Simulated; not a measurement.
Question: Species: At+. Configuration: [Hg] 6p4. Method: scalar-relativistic Kohn-Sham, r2SCAN, spin-polarised, spherical densities, finite nucleus; open shells are filled with parallel spins first (spin-orbit coupling, left out, can overturn this in heavy ions); meta-GGA in the generalised Kohn-Sham scheme; Fermi nuclear charge, rms radius 5.5391 fm; computed with a radial shooting solver on a logarithmic mesh with Libxc functionals. Some entries of the table are withheld. Estimate them.

orbital,occ.,eigenvalue (eV),<r> (bohr),<1/r> (bohr^-1)
1s up,1,-95981.05,0.01529,107.2
1s down,1,-95980.99,0.01529,107.2
2s up,1,-17440.49,0.06430,25.23
2s down,1,-17440.49,0.06430,25.23
2p up,3,-14836.27,0.05883,21.86
2p down,3,-14836.24,0.05883,21.86
3s up,1,-4274.951,0.1658,9.353
3s down,1,-4274.931,0.1658,9.353
3p up,3,-3533.092,0.1684,8.381
3p down,3,-3533.065,0.1684,8.381
3d up,5,-2808.347,0.1529,7.832
3d down,5,-2808.319,0.1529,7.832
4s up,1,-1021.404,0.3632,4.038
4s down,1,-1021.348,0.3632,4.038
4p up,3,-777.4609,0.3880,3.615
4p down,3,-777.4051,0.3880,3.615
4d up,5,-504.1130,0.4062,3.255
4d down,5,-504.0486,0.4062,3.256
4f up,7,-205.6283,0.4179,2.881
4f down,7,-205.5546,0.4178,2.882
5s up,1,-198.8587,0.7909,1.733
5s down,1,-198.6894,0.7913,1.732
5p up,3,-128.5950,0.8961,(1)
5p down,3,-128.4890,0.8961,(2)
5d up,5,-49.6562,1.124,1.170
5d down,5,-49.4306,1.117,1.175
6s up,1,-29.1694,1.943,0.6638
6s down,1,-27.4600,1.922,0.6746
6p up,3,-15.4945,2.452,0.5158
6p down,1,-13.5976,2.480,0.5129

Answer: 
(1) 5p up <1/r> (bohr^-1): 1.495
(2) 5p down <1/r> (bohr^-1): 1.494

Cost: the calculation behind this took 0.29 s (wall time) on one thread (processor not recorded).
